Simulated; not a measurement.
Ionisation ladder of plutonium, from Pu to Pu21+. Each ion is in the ground configuration listed by NIST, and IE = E(next ion) - E(this ion). All-electron calculation, scalar-relativistic Kohn-Sham, exchange-only LDA, spin-polarised, spherical densities, point nucleus; open shells are filled with parallel spins first (spin-orbit coupling, left out, can overturn this in heavy ions). Program: a radial shooting solver on a logarithmic mesh with Libxc functionals.

species,configuration,"IE, Delta-SCF (eV)",<r> HOMO (bohr),"IE, NIST (eV)",kind,error (eV)
Pu,[Rn] 5f6 7s2,4.932,1.42,6.026,exp.,-1.094
Pu+,[Rn] 5f6 7s1,11.665,1.41,11.5,semi-emp.,+0.165
Pu2+,[Rn] 5f6,21.593,1.38,21.1,semi-emp.,+0.493
Pu3+,[Rn] 5f5,35.419,1.29,35.0,semi-emp.,+0.419
Pu4+,[Rn] 5f4,50.626,1.22,49,theory,+1.626
Pu5+,[Rn] 5f3,78.968,1.17,80,theory,-1.032
Pu6+,[Hg] 5f3 6p5,91.947,1.15,95,theory,-3.053
Pu7+,[Hg] 5f3 6p4,104.99,1.13,109,theory,-4.0
Pu8+,[Hg] 5f3 6p3,124.35,1.12,124,theory,+0.4
Pu9+,[Hg] 5f3 6p2,130.72,1.10,139,theory,-8.3
Pu10+,[Hg] 5f2 6p2,150.55,1.07,159,theory,-8.4
Pu11+,[Hg] 5f1 6p2,171.13,1.04,179,theory,-7.9
Pu12+,[Hg] 6p2,190.37,1.41,200,theory,-9.6
Pu13+,[Hg] 6p1,205.84,1.39,219,theory,-13.2
Pu14+,[Hg],262.01,1.22,258,theory,+4.0
Pu15+,[Xe] 4f14 5d10 6s1,281.67,1.20,278,theory,+3.7
Pu16+,[Xe] 4f14 5d10,392.27,0.796,389,theory,+3.3
Pu17+,[Xe] 4f14 5d9,419.69,0.787,416,theory,+3.7
Pu18+,[Xe] 4f14 5d8,447.44,0.779,444,theory,+3.4
Pu19+,[Xe] 4f14 5d7,475.49,0.770,474,theory,+1.5
Pu20+,[Xe] 4f14 5d6,503.77,0.762,503,theory,+0.8
Pu21+,[Xe] 4f14 5d5,540.49,0.755,532,theory,+8.5

Reference values: NIST Atomic Spectra Database (exp. = measured, semi-emp. = semi-empirical, theory = theoretical value adopted there). The ionisation energy per charge of the ion left behind rises most, in proportion, at Pu16+ ([Xe] 4f14 5d10), from 17.604 to 23.075 eV. Against the entries that are not theoretical the mean signed error is -3.3 % and the largest -18.1 %. Open shells are spherical and high-spin; term and fine-structure splittings are not resolved. Spin-orbit splitting is averaged out at the scalar-relativistic level.

Run times: 23 timed runs behind this took 0.32 to 4.3 s of wall time each (median 0.38 s), on one thread (processor not recorded).
